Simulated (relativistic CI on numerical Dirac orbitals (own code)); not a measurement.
## Magnetism of Fm2+, 5f12, in a crystal field

Calculated by Dirac-Coulomb-Breit CI, KLI orbitals optimised for each configuration, model QED, valence Slater integrals scaled by 0.85, one configuration in a parametric crystal field (own radial code).

Field parameters in Wybourne normalisation; cubic f-shell fields have B⁴₄ = √(5/14) B⁴₀ and B⁶₄ = −√(7/2) B⁶₀. The field is a parameter set, without covalency.

S is read from ⟨S²⟩ = S(S + 1).

Powder χT (cm³ K mol⁻¹) by Van Vleck's formula, with temperature-independent terms:

```csv
Field,2 K,5 K,10 K,20 K,50 K,100 K,200 K,300 K
"C2v, B20 = -800, B22 = -70, B40 = 340, B42 = -270, B44 = 70, B60 = 30, B62 = -10, B64 = -480, B66 = 850 cm⁻¹",4.59,5.27,5.55,5.86,6.26,6.53,6.78,6.91
"D3d, B20 = 790, B40 = -2820, B43 = -1220, B60 = 70, B63 = -150, B66 = -560 cm⁻¹",0.206,0.516,1.03,2.06,4.37,5.69,6.42,6.68
"D4h, B20 = 2160, B40 = -1890, B44 = -1090, B60 = 490, B64 = 470 cm⁻¹",0.527,1.32,2.6,4.42,5.9,6.35,6.64,6.78
"D4h, B20 = -650, B40 = 3730, B44 = 810, B60 = -130, B64 = 1400 cm⁻¹",2.44,2.82,3.06,3.44,4.5,5.56,6.28,6.55
"D4h, B20 = 1990, B40 = -400, B44 = 1500, B60 = 930, B64 = -400 cm⁻¹",0.398,0.994,1.98,3.63,5.52,6.16,6.54,6.71
"Oh, B40 = -3100, B60 = 1150 cm⁻¹",0.0836,0.209,0.418,0.836,2.08,3.85,5.49,6.06
```

Problem. For D3d, B20 = 790, B40 = -2820, B43 = -1220, B60 = 70, B63 = -150, B66 = -560 cm⁻¹: what effective moment follows at 300 K?

Solution. μ_eff = √(8χT) = 7.31 μB. The LS value g√(J(J + 1)) of the free ion's 3H_6 level is 7.56 μB.
